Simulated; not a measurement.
Reactions of C$_{5}$H$_{10}$O$_{2}$ (`CC(C)(C)OC=O`).

Gas-phase electronic energies from the program, PBE0-D4/def2-TZVP geometries. CBS: MP2 limit from def2 TZ/QZ plus the TZ coupled-cluster correction, frozen cores. This one scheme is used for every species. def2 core potentials past Kr. For Ga, I outer-core shells are correlated without core-valence functions, which leaves a few kJ/mol of doubt a bond. Scalar relativity is left out up to krypton. One conformer a species, not always the lowest.

Problem. Order these by ΔE at CCSD(T)/CBS, lowest first. (Estimate.)
A. `CC(C)(C)OC=O` + `C#CS` → `C#CSC=O` + tert-butanol
B. `CC(C)(C)OC=O` + `[SH][GaH2]` → `O=C[S][GaH2]` + tert-butanol
C. `CC(C)(C)OC=O` + `N[Si](F)(F)F` → `CC(C)(C)N[Si](F)(F)F` + `O=CO`
D. `CC(C)(C)OC=O` + HI → `CC(C)(C)I` + `O=CO`

Solution. D (-8.0 kcal/mol), C (-0.2 kcal/mol), A (+8.0 kcal/mol), B (+10.4 kcal/mol).

Largest T1 diagnostic: 0.017, for `C#CSC=O`.

Wall times of runs on species here: PBE0-D4/def2-TZVP vibrational analysis (8 runs), 3.6 s to 2.8 min each. They ran on 2 threads of various AMD EPYC and Arm Neoverse processors (where recorded), plus one NVIDIA H100 GPU for one of the runs. Some shared hosts and GPUs; development build.
